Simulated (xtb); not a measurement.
Isomers of H8Si5. Gas-phase values, no solvent. One relaxed conformer stands for each flexible species; it need not be the lowest. Strings in code marks are SMILES.

Quantity: electronic energy of isomers of H8Si5 relative to `[SiH2]=[Si]1[SiH2][SiH2][SiH2]1`, in kcal/mol.

Case: `[SiH3][SiH2][Si]1=[SiH][SiH2]1` (Si–Si–Si–Si torsion 94°). Geometry of `[SiH3][SiH2][Si]1=[SiH][SiH2]1` (neutral, multiplicity 1, Å):

```xyz
13

Si    -1.4346    -1.3096    -1.2072
Si    -1.6602     0.6669    -0.0558
Si     0.1759     1.6708     0.9816
Si     1.5829    -0.1338     1.3990
Si     2.1979     1.2007    -0.3589
H     -1.0237    -1.0980    -2.5961
H     -0.2991    -2.0109    -0.5678
H     -2.5333    -2.2760    -1.2338
H     -2.3269     1.6573    -0.9256
H     -2.6637     0.4788     1.0150
H      1.9824    -1.4145     2.0470
H      2.6520     0.4998    -1.5793
H      3.3506     2.0686    -0.0451
```

What is the computed electronic energy of isomers of H8Si5 relative to `[SiH2]=[Si]1[SiH2][SiH2][SiH2]1` (GFN2-xTB (xtb))?

12.1 kcal/mol.
